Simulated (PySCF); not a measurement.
Level of theory: PBE-D3(BJ)/def2-TZVP // PBE0-D3(BJ)/def2-TZVP (PySCF 2.14.0). All species are isolated molecules in the gas phase. One relaxed conformer stands for a flexible species; it need not be the lowest. 

Reference species (SMILES): `OC(O)C` (O–C–O–H torsion 74°, O–C–O–H torsion -74°) (neutral, multiplicity 1).

| Quantity | Result |
|---|---|
| HOMO–LUMO gap | 6.25 eV |
| HOMO | -6.56 eV |

Changed species: `OCCO`.

### Question
Predict the effect on the HOMO–LUMO gap and HOMO.

### Answer
the HOMO–LUMO gap falls by 0.32 eV, to 5.93 eV; the HOMO rises by 0.50 eV, to -6.06 eV.
